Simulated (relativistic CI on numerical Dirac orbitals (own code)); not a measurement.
# What each ingredient does to the levels of Rg LXXVII

Base calculation: Dirac-Coulomb-Breit CI, orbitals from a KLI potential per configuration, a model potential for QED, unscaled Slater integrals.

Configuration list (outside the closed core [Ar] 3d10): 4s²4p⁵, 4s²4p⁴4d, 4s4p⁶, 4s²4p⁴4f, 4s4p⁵4d, 4s4p⁵4f, 4s²4p³4d4f, 4s4p⁴4d², 4p⁶4d, 4p⁶4f, 4s²4p⁴5s, 4s4p⁴4f², 4s²4p³4f5s, 4p⁵4d4f, 4s²4p⁴5p, 4s4p⁴4d5s, 4p⁶5s, 4s²4p⁴5d, 4s4p⁵5s, 4s²4p⁴5f, 4s²4p⁴5g, 4s4p⁵5p, 4s²4p⁴6s, 4p⁵4f5s, 4s4p⁵5d, 4s²4p⁴6p, 4s4p⁴5s², 4s²4p³4d², 4s²4p²4d³, 4s²4p²4d²4f, 4s4p³4d³, 4s4p³4d²4f, 4s²4p²4d²5s, 4p⁵4d², 4p⁴4d³, 4p⁴4d²4f, 4p⁴4d²5s, 4s²4p³5s², 4s²4p²4d5s², 4s²4p²4f5s², 4s4p³4d5s², 4s4p³4f5s², 4p⁵4d5s, 4p⁴4d4f5s, 4p⁴4d5s². Double excitations out of closed p, d and f shells are left out; levels of such configurations are missing from the list, as are those of other unlisted configurations, and high levels can miss mixing partners. These lack a partner that the ground configuration has and come out too high: 4s²4p⁴5p, 4s²4p⁴5d, 4s4p⁵5s, 4s²4p⁴5f, 4s²4p⁴5g.

The lowest level and the first level of each name with at least 55 % of one term (blank where a level has no safe partner in the second run):

| Level | Base (eV) | Shift (eV) |
| --- | --- | --- |
| 4s²4p⁵ ²P°3/2 | 0.000 | 0.000 |
| 4s²4p⁴4d ⁴F9/2 | 451.630 | +1.009 |
| 4s²4p⁴4d ²P1/2 | 460.455 | +0.303 |
| 4s²4p⁴4d ²D5/2 | 475.168 | -1.215 |
| 4s²4p⁴4f ⁴G°11/2 | 846.786 | +0.510 |
| 4s²4p⁴4f ²F°7/2 | 856.698 | -0.633 |
| 4s²4p⁵ ²P°1/2 | 887.433 | +0.243 |

At this charge energies of transitions that change n are usually good to better than 1 %, and those within a shell (Δn = 0) to a few per cent.

(1) One thing was changed in a second run, which moved the levels as shown. Which?
A. one mean potential for all configurations
B. QED terms removed
C. configuration mixing switched off
D. valence Slater integrals scaled by 0.9
E. Breit term removed

## Answers

(1) D. Valence Slater integrals scaled by 0.9. Scaling acts on the splittings between terms and on the mixing, and leaves the fine structure of pure LS terms nearly alone; in jj coupling it moves the levels of one term differently.

LS names give the leading component of a level, which can be under half, so a name can repeat, a term be missing and a line seem to break the LS rules.

Two timed runs behind this took 17 s of wall time each, on one thread of Arm Neoverse V2. The hosts were shared, so the times are rough.
